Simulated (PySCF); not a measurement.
Cartesian coordinates in Å; atom numbers follow the order of the lines, from 1:
```xyz
13

Al    0.2376   -0.3556   -1.7387
O    -0.0003   -0.0014    0.1207
C    -1.1612   -0.4380    0.8197
C     0.9353    0.7780    0.8589
H    -1.6913   -1.1186    0.1432
H    -1.7909    0.4249    1.0843
H    -0.8563   -0.9811    1.7269
H     0.4927    1.7507    1.1224
H     1.2241    0.2316    1.7692
H     1.8093    0.9064    0.2098
F     1.9065   -0.3571   -1.7659
F    -0.4935    0.9172   -2.5224
F    -0.5813   -1.8093   -1.8059
```

- NMR shieldings at B3LYP/pcSseg-1 (pcSseg-2 on Al)/GIAO
- PBE0-D3(BJ)/def2-SVP geometry
- run in PySCF 2.14
- averaged over atoms made equivalent by symmetry, fast rotation or ring inversion, no solvent model, non-relativistic Hamiltonian, a single conformation

References, each an isolated molecule treated in the same way: TMS for $^{13}$C and $^{1}$H; $^{27}$Al vs [Al(H2O)6]3+; $^{17}$O vs H2O; $^{19}$F vs CFCl3.

```csv
atoms,nucleus,count,δ (ppm)
O2,$^{17}$O,1,?
H5/H6/H7/H8/H9/H10,$^{1}$H,6,3.86
F11/F12/F13,$^{19}$F,3,-210.8
C3/C4,$^{13}$C,2,?
Al1,$^{27}$Al,1,60.2
```

Question: Estimate the values marked ?.

Answer: 
- C3/C4: 62.9 ppm, carbon bonded to O, 3 H
- O2: 10.4 ppm, oxygen bonded to 2 C, Al

Shifts are as computed, not scaled to solution data. Of 1309 compounds with measured shifts, 239 miss one by over three times the rms of a fit or turn the order of signals round; such compounds aren't used in these exercises. The averaged H atoms aren't alike in the static structure (σ from 27 to 28 ppm); the average presumes fast exchange among these sites. Unscaled 19F shifts against computed CFCl3 carry errors that often reach 10 to 50 ppm. Experimental scales use liquid or dissolved standards, which lie at an offset from isolated H2O (liquid H2O: subtract about 36 ppm).

Cost: the B3LYP/pcSseg-1 Al:pcSseg-2 NMR shielding run behind this (13 atoms in its input) took 39 s on one thread of Intel Xeon at 2.7 GHz, with a peak memory of 1 GiB. The host was shared, so the time is rough.
